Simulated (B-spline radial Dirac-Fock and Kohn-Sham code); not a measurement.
# Form factor and incoherent scattering function of Lu⁴⁸⁺

System: lutetium as Lu⁴⁸⁺ in the configuration [Ar] 3d5.

Calculated with an atomic code on a B-spline grid, using Dirac-Fock orbitals of the configuration average with a finite nucleus. f₀ is the Fourier transform of the spherical electron density, S the Waller-Hartree incoherent function, and s = sin θ/λ.

```
s (Å⁻¹)      f₀       S
      0  23.000   0.000
   0.09  22.964   0.034
   0.11  22.946   0.050
   0.13  22.924   0.070
   0.16  22.885   0.106
    0.2  22.821   0.166
   0.25  22.721   0.258
    0.3  22.599   0.369
   0.37  22.395   0.557
   0.45  22.112   0.814
   0.55  21.692   1.194
   0.68  21.044   1.775
   0.83  20.173   2.543
   1.01  18.993   3.563
   1.24  17.350   4.950
   1.52  15.284   6.648
   1.86  12.896   8.576
   2.28  10.389  10.629
   2.79   8.169  12.616
   3.42   6.497  14.467
   4.19   5.378  16.147
   5.13   4.472  17.688
   6.28   3.502  19.069
```

f₀ starts at the number of electrons, 23, and has fallen to half at s ≈ 2.09 Å⁻¹. The sum of ⟨r²⟩ over the electrons is 0.6116 bohr².
